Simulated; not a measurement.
Reactions of BrH7O2Si3, SMILES `[SiH3]O[SiH](Br)O[SiH3]`.

Computed with an electronic-structure code on PBE0-D4/def2-TZVP structures; ΔE is electronic, products minus reactants. CCSD(T)/CBS is the MP2 limit (def2-TZVPP, def2-QZVPP) plus CCSD(T) − MP2 in def2-TZVPP, frozen cores. This one scheme is used for every species. DFT in def2-TZVPP. def2 core potentials past Kr. For Br, Ge, In, Sn outer-core shells are correlated without core-valence functions, which leaves a few kJ/mol of doubt a bond. Scalar relativity is left out up to krypton. Each species was taken in one conformer, which may not be the lowest.

```
                                                                                     reaction  MP2/CBS(def2) (eV)  ωB97M-V (eV)
                         `[SiH3]O[SiH](Br)O[SiH3]` + CH₃OH → `CO[SiH](Br)O[SiH3]` + `O[SiH3]`                0.18          0.17
                                   `[SiH3]O[SiH](Br)O[SiH3]` → `O[SiH](Br)O[SiH3]` + `[SiH2]`                3.76          3.46
              `[SiH3]O[SiH](Br)O[SiH3]` + `C=C(N)Br` → `C=C(Br)N[SiH3]` + `O[SiH](Br)O[SiH3]`                0.54          0.56
          `[SiH3]O[SiH](Br)O[SiH3]` + `N[SiH](N)N` → `N[SiH](N)N[SiH3]` + `O[SiH](Br)O[SiH3]`                0.52          0.48
  `[SiH3]O[SiH](Br)O[SiH3]` + `[OH][InH][SH]` → `[SiH3]O[SiH2]Br` + `[OH][In]([SH])[O][SiH3]`                0.93          1.06
                            `[SiH3]O[SiH](Br)O[SiH3]` + HCl → `[SiH3]O[SiH](Cl)O[SiH3]` + HBr               -0.02         -0.07
       `[SiH3]O[SiH](Br)O[SiH3]` + `C[S][Sn][OH]` → `C[S][Sn][O][SiH3]` + `O[SiH](Br)O[SiH3]`               -0.05         -0.03
                               `[SiH3]O[SiH](Br)O[SiH3]` + H₂ → `[SiH3]O[SiH2]Br` + `O[SiH3]`                1.29          1.21
`[SiH3]O[SiH](Br)O[SiH3]` + `C[CH2][GeH2][CH3]` → `C[CH2][GeH2][SiH3]` + `CO[SiH](Br)O[SiH3]`                1.93          1.77
            `[SiH3]O[SiH](Br)O[SiH3]` + `N=C=C(O)F` → `OC(F)=C=N[SiH3]` + `O[SiH](Br)O[SiH3]`                0.54          0.57
```

Problem. Give the CCSD(T)/CBS values in the same order. (An estimate is asked.)

Solution. Computed: 0.19, 3.54, 0.56, 0.52, 0.94, -0.04, -0.03, 1.23, 1.80, 0.59 eV.

Largest T1 diagnostic: 0.016, for `C[S][Sn][OH]`.

Wall-clock times of runs on species here (2 to 14 atoms): PBE0-D4/def2-TZVPP single point (23 runs), 0.05 to 8 s each on 2 to 4 threads, plus one NVIDIA H100 GPU for 5 of the runs; B97M-V/def2-TZVPP single point (15 runs), 0.15 to 13 s each on 2 to 4 threads, plus one NVIDIA H100 GPU for one of the runs; MP2/def2-QZVPP single point (17 runs), 2.6 to 47 s each on 2 to 4 threads, plus one NVIDIA H100 GPU for 6 of the runs; PBE0-D4/def2-TZVP vibrational analysis (14 runs), 0.15 s to 3 min each on 2 to 4 threads, plus one NVIDIA H100 GPU for one of the runs. They ran on various AMD EPYC, Arm Neoverse and Intel Xeon processors (where recorded). Some hosts and some GPUs were shared with other jobs. The program was a development build.
